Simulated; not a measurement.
The numbers below are computed, except where a source is named.
All-electron atom: the rhenium ion Re3+ in [Xe] 4f14 5d3.5 5f0.5 (fractional occupations, a model configuration).

Level of theory: scalar-relativistic Kohn-Sham, r2SCAN, spin-polarised, spherical densities, finite nucleus; open shells are filled with parallel spins first (spin-orbit coupling, left out, can overturn this in heavy ions); meta-GGA in the generalised Kohn-Sham scheme; Fermi nuclear charge, rms radius 5.3698 fm (a radial shooting solver on a logarithmic mesh with Libxc functionals).

Energy parts (Ry):
| part | energy |
|---|---|
| total | -33378.0075 |
| kinetic | 36874.0783 |
| electron-nucleus | -82439.6403 |
| Hartree | 12847.6125 |
| exchange-correlation | -660.0580 |

Orbitals (lengths in bohr, moments of r in powers of bohr; <r^-3> diverges for s and p1/2; r(max) is where P^2 peaks; r(90%) holds 90 % of the orbital's charge):
orbital  occ.  eigenvalue (Ry)   r(max)  r(90%)      <r^2>  <r^-3>
1s up       1        -5274.607  0.01124  0.0329  0.0004481       -
1s down     1        -5274.608  0.01124  0.0329  0.0004481       -
2s up       1        -918.5286  0.06450   0.118   0.006875       -
2s down     1        -918.5044  0.06450   0.118   0.006875       -
2p up       3        -801.7772  0.05303   0.111   0.005710   20810
2p down     3        -801.7589  0.05303   0.111   0.005709   20810
3s up       1        -215.2934   0.1818   0.289    0.04448       -
3s down     1        -215.2920   0.1818   0.289    0.04448       -
3p up       3        -180.7061   0.1802   0.296    0.04534    4678
3p down     3        -180.7028   0.1802   0.296    0.04534    4678
3d up       5        -141.4135   0.1470   0.278    0.03766   595.0
3d down     5        -141.4004   0.1470   0.278    0.03766   595.0
4s up       1        -47.31662   0.4126   0.632     0.2190       -
4s down     1        -47.29894   0.4127   0.632     0.2191       -
4p up       3        -35.92082   0.4329   0.680     0.2494    1089
4p down     3        -35.90575   0.4330   0.680     0.2494    1088
4d up       5        -21.54660   0.4433   0.748     0.2895   119.4
4d down     5        -21.52824   0.4434   0.748     0.2893   119.4
4f up       7         -5.62408   0.4181   0.955     0.4193   20.91
4f down     7         -5.58724   0.4179   0.944     0.4108   21.06
5s up       1         -8.91864   0.9398    1.49      1.209       -
5s down     1         -8.76231   0.9354    1.47      1.187       -
5p up       3         -6.05765    1.060    1.74      1.616   163.2
5p down     3         -5.84173    1.051    1.71      1.574   170.0
5d up     3.5         -2.73677    1.361    2.45      3.053   10.57
5d down     0         -2.42389    1.330    2.44      3.004   11.27
5f up     0.5         -0.82792    3.622    6.19      19.45  0.2185
6s up       0         -2.31906    2.253    3.53      6.811       -
6s down     0         -2.00311    2.301    3.66      7.274       -
6p up       0         -1.68531    2.752    4.33      10.22   25.43
6d up       0         -1.01825    4.015    6.16      20.93   1.601
6f up       0         -0.48249    7.855    11.0      65.94  0.1452

The highest occupied level is 5f up at -11.264 eV. The configuration is held as typed, so some empty levels lie below it. The density falls to 0.001 e/bohr^3 at r = 3.76 bohr. The electron density at the nucleus is 1.648e+06 e/bohr^3 (large components only).

Run time: the run behind this took 0.28 s of wall time on one thread (processor not recorded).
